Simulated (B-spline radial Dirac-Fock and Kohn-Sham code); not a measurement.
# Form factor and incoherent scattering function of Np⁴⁸⁺

System: neptunium as Np⁴⁸⁺, 1s2 2s2 2p6 3s2 3p6 3d10 4s2 4p6 4d9.

Input of the calculation (task.json; shells as n, l, electrons):

```json
{"items": [{
  "Z": 93,
  "q": 48,
  "cfg": [[1, 0, 2], [2, 0, 2], [2, 1, 6], [3, 0, 2], [3, 1, 6], [3, 2, 10], [4, 0, 2], [4, 1, 6], [4, 2, 9]],
  "A": 237,
  "rrms": 5.7436,
  "do": ["scatter"],
  "s": [0.0, 0.05, 0.1, 0.15, 0.2, 0.25, 0.3, 0.35, 0.4, 0.45, 0.5, 0.6, 0.7, 0.8, 0.9, 1.0, 1.1, 1.2, 1.4, 1.6, 1.8, 2.0, 2.5, 3.0, 3.5, 4.0, 5.0, 6.0],
  "pz": [0, 0.1, 0.2, 0.3, 0.4, 0.5, 0.6, 0.8, 1.0, 1.2, 1.4, 1.6, 1.8, 2.0, 2.5, 3.0, 4.0, 5.0, 7.0, 10.0, 15.0, 20.0, 30.0, 40.0, 60.0, 100.0],
  "hv_scatter": [2000, 5000, 10000, 20000, 30000, 50000, 100000, 200000]
}]}
```

Command: `python xray_run.py task.json out`

These are calculated numbers from a radial finite-basis atomic code; the model is relativistic Hartree-Fock (Dirac-Fock) wave functions, averaged over the configuration. f₀ is the Fourier transform of the spherical electron density, S the Waller-Hartree incoherent function, and s = sin θ/λ. The electron scattering factor follows from the Mott-Bethe formula f_e = 0.023934 Å⁻¹·(Z − f₀)/s².

| s (Å⁻¹) | f₀ | S | f_e (Å) |
| --- | --- | --- | --- |
| 0 | 45.000 | 0.000 | – |
| 0.05 | 44.958 | 0.035 | 459.937 |
| 0.1 | 44.832 | 0.139 | 115.286 |
| 0.15 | 44.623 | 0.310 | 51.461 |
| 0.2 | 44.333 | 0.547 | 29.120 |
| 0.25 | 43.964 | 0.845 | 18.778 |
| 0.3 | 43.520 | 1.201 | 13.158 |
| 0.35 | 43.005 | 1.610 | 9.768 |
| 0.4 | 42.422 | 2.067 | 7.566 |
| 0.45 | 41.778 | 2.567 | 6.054 |
| 0.5 | 41.076 | 3.102 | 4.971 |
| 0.6 | 39.525 | 4.260 | 3.555 |
| 0.7 | 37.816 | 5.497 | 2.695 |
| 0.8 | 35.998 | 6.774 | 2.132 |
| 0.9 | 34.120 | 8.059 | 1.740 |
| 1 | 32.228 | 9.328 | 1.455 |
| 1.1 | 30.362 | 10.569 | 1.239 |
| 1.2 | 28.557 | 11.772 | 1.071 |
| 1.4 | 25.234 | 14.056 | 0.828 |
| 1.6 | 22.394 | 16.189 | 0.660 |
| 1.8 | 20.071 | 18.183 | 0.539 |
| 2 | 18.220 | 20.039 | 0.447 |
| 2.5 | 15.050 | 24.016 | 0.299 |
| 3 | 12.851 | 27.056 | 0.213 |
| 3.5 | 10.903 | 29.397 | 0.160 |
| 4 | 9.128 | 31.298 | 0.125 |
| 5 | 6.536 | 34.290 | 0.083 |
| 6 | 5.211 | 36.537 | 0.058 |

f₀ starts at the number of electrons, 45, and has fallen to half at s ≈ 1.59 Å⁻¹. The sum of ⟨r²⟩ over the electrons is 2.291 bohr². For an ion f_e diverges as s goes to zero, because of the net charge.
